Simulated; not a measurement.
Results of a calculation; reference values are marked as such.
All-electron atom: Fr LXXIII in [Ne] 3s2 3p3. Code: a radial shooting solver on a logarithmic mesh with Libxc functionals. Model: scalar-relativistic Kohn-Sham, r2SCAN, spin-polarised, spherical densities, finite nucleus; open shells are filled with parallel spins first (spin-orbit coupling, left out, can overturn this in heavy ions); meta-GGA in the generalised Kohn-Sham scheme; Fermi nuclear charge, rms radius 5.6951 fm.

Unscreened Slater integrals over Kohn-Sham orbitals (cm^-1). They are taken over the spin-up orbitals. Empty in this configuration: 3d.

integral     value
F0(3p,3p)  1319200
F2(3p,3p)   656640
F0(3p,3s)  1315900
G1(3p,3s)   854150
F0(3p,2p)  1745800
F2(3p,2p)   455210
G0(3p,2p)   184260
G2(3p,2p)   204230
F0(3p,2s)  1707600
G1(3p,2s)   146000
F0(3p,3d)  1380800
F2(3p,3d)   661100
G1(3p,3d)   690120
G3(3p,3d)   467620
F0(3s,3s)  1316000
F0(3s,2p)  1716800
G1(3s,2p)   183530
F0(3s,2s)  1693300
G0(3s,2s)   149480
F0(3s,3d)  1380300
G2(3s,3d)   552260
F0(2p,2p)  3545900
F2(2p,2p)  1670400
F0(2p,2s)  3349300
G1(2p,2s)  1939200
F0(2p,3d)  1875700
F2(2p,3d)   584200
G1(2p,3d)   559230
G3(2p,3d)   322440
F0(2s,2s)  3230300
F0(2s,3d)  1861700
G2(2s,3d)   479360
F0(3d,3d)  1491300
F2(3d,3d)   776000
F4(3d,3d)   503340

Derived for the open shells (J is the average intra-shell exchange parameter used in DFT+U). 3p: J = F2/5 = 131300 cm^-1.

The run behind this took 0.15 s of wall time on one thread of Arm Neoverse N1. The host was shared, so the time is rough.
